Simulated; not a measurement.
The gradient vanishes at this geometry of FH3Si3.

```xyz
7

F      1.2854     1.7514     1.5475
Si     1.1093    -0.2259    -1.5043
Si    -1.0243    -0.4755    -0.1606
Si     0.6179     0.9142     0.3626
H      1.6138    -0.3930     0.0992
H     -1.4240    -1.7598     0.4542
H     -2.1781     0.1886    -0.7985
```
Charge 0, spin multiplicity 1.

### Question
Minimum or saddle, according to frozen-core MP2/def2-TZVP, restricted?

### Answer
Minimum. Vibrational wavenumbers (cm⁻¹): 173, 198, 279, 396, 460, 502, 511, 591, 692, 927, 971, 1211 (the lowest ones). Another start of this set ends 0.381 eV lower at this level (F[SiH]1[SiH]=[SiH]1; Cs).
